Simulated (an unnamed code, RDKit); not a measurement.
System: diiodo(dimethyl)germane, C$_{2}$H$_{6}$GeI$_{2}$, charge 0, multiplicity 1. SMILES: [CH3][Ge]([I])([I])[CH3]

Atoms: C1, Ge2, C3, I4, I5, H6, H7, H8, H9, H10, H11. Bonds: C1-Ge2, C1-H6, C1-H7, C1-H8, Ge2-C3, Ge2-I4, Ge2-I5, C3-H9, C3-H10, C3-H11.

Optimised bond lengths (Å) and angles (degrees) at several levels: UFF with RDKit; SVWN5/def2-TZVP with the unnamed code; PBE/def2-TZVP with the unnamed code.

```csv
coordinate,UFF,SVWN5/def2-TZVP,PBE/def2-TZVP
C1-Ge2,1.944,1.926,1.963
C1-H6,1.109,1.098,1.096
C1-H7,1.109,1.100,1.098
Ge2-C3,1.944,1.926,1.963
Ge2-I4,2.536,2.510,2.554
Ge2-C1-H6,109.4,109.4,109.6
Ge2-C1-H7,109.4,109.2,109.1
H6-C1-H7,109.5,109.5,109.6
H7-C1-H8,109.5,110.0,109.9
C1-Ge2-C3,109.4,115.8,115.1
```
